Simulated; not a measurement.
Results of a calculation; reference values are marked as such.
Species: Fe20+. Configuration: 2s2 2p2 3d2 (not the ground configuration). Level of theory: Dirac Kohn-Sham, LDA (Slater exchange, VWN5 correlation), spin-unpolarised, spherical densities, finite nucleus; open shells fill j = l - 1/2 first; Fermi nuclear charge, rms radius 3.7377 fm (a radial shooting solver on a logarithmic mesh with Libxc functionals).

Normalised radial functions P(r) = r R(r) (large component), r in bohr:

r           2s1/2    3p1/2
0.004593   0.3838   0.0093
0.005701   0.4604   0.0136
0.007075   0.5481   0.0199
0.008781   0.6461   0.0291
0.0109     0.7524   0.0426
0.01353    0.8623   0.0620
0.01679    0.9680   0.0898
0.02083    1.0572   0.1290
0.02586    1.1121   0.1833
0.03209    1.1093   0.2564
0.03983    1.0208   0.3516
0.04943    0.8174   0.4698
0.06135    0.4767   0.6065
0.07614   -0.0052   0.7485
0.0945    -0.5995   0.8688
0.1173    -1.2325   0.9249
0.1456    -1.7864   0.8615
0.1807    -2.1252   0.6255
0.2242    -2.1462   0.1942
0.2783    -1.8406  -0.3888
0.3454    -1.3190  -0.9928
0.4286    -0.7679  -1.4249
0.532     -0.3491  -1.5193
0.6603    -0.1175  -1.2535
0.8195    -0.0274  -0.7895
1.017     -0.0041  -0.3650
1.262     -0.0003  -0.1168
1.567     0.0000  -0.0240

2s1/2: eigenvalue -1846.5 eV, 1 radial node at r = 0.0760 bohr, <r> = 0.237 bohr, 90 % of the charge inside 0.364 bohr. 3p1/2 (empty): eigenvalue -721.52 eV, 1 radial node at r = 0.242 bohr, <r> = 0.535 bohr, 90 % of the charge inside 0.789 bohr.

Time and hardware: the calculation behind this took 0.1 s of wall time on one thread (processor not recorded).
